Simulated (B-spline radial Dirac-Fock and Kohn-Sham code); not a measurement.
Scattering functions of Zr

System: the free zirconium atom in the configuration [Kr] 4d2 5s1 5p1 (not the ground configuration).

The run's input, task.json:

```json
{"items": [{
  "Z": 40,
  "q": 0,
  "cfg": [[1, 0, 2], [2, 0, 2], [2, 1, 6], [3, 0, 2], [3, 1, 6], [3, 2, 10], [4, 0, 2], [4, 1, 6], [4, 2, 2], [5, 0, 1], [5, 1, 1]],
  "A": 90,
  "rrms": 4.2694,
  "do": ["scatter"],
  "s": [0.0, 0.08, 0.09, 0.11, 0.14, 0.16, 0.2, 0.24, 0.29, 0.35, 0.42, 0.51, 0.62, 0.75, 0.91, 1.1, 1.32, 1.6, 1.94, 2.34, 2.84, 3.43, 4.15],
  "pz": [0, 0.1, 0.14, 0.21, 0.3, 0.42, 0.61, 0.88, 1.3, 1.8, 2.6, 3.7, 5.3, 7.7, 11.0, 16.0, 23.0, 33.0, 47.0, 67.0, 96.0],
  "hv_scatter": [2000, 8047.8, 30000, 50000, 100000, 200000, 500000, 1000000]
}]}
```

Launch: `python xray_run.py task.json out`

Method: Dirac-Fock orbitals of the configuration average with a finite nucleus. Computed with a radial B-spline solver. f₀ is the Fourier transform of the spherical electron density, S the Waller-Hartree incoherent function, and s = sin θ/λ.

```csv
s (Å⁻¹),f₀,S
0,40.000,0.000
0.08,37.240,3.162
0.09,36.728,3.611
0.11,35.712,4.460
0.14,34.232,5.650
0.16,33.273,6.411
0.2,31.408,7.878
0.24,29.614,9.268
0.29,27.508,10.901
0.35,25.246,12.728
0.42,23.004,14.675
0.51,20.653,16.831
0.62,18.298,18.974
0.75,15.876,21.077
0.91,13.217,23.331
1.1,10.597,25.653
1.32,8.420,27.897
1.6,6.766,30.140
1.94,5.699,32.140
2.34,4.886,33.830
2.84,3.983,35.344
3.43,3.033,36.569
4.15,2.190,37.512
```

f₀ starts at the number of electrons, 40, and has fallen to half at s ≈ 0.54 Å⁻¹. The sum of ⟨r²⟩ over the electrons is 81.16 bohr². It fixes the forward electron scattering factor, f_e(0) = (a₀/3)Σ⟨r²⟩ = 14.316 Å.
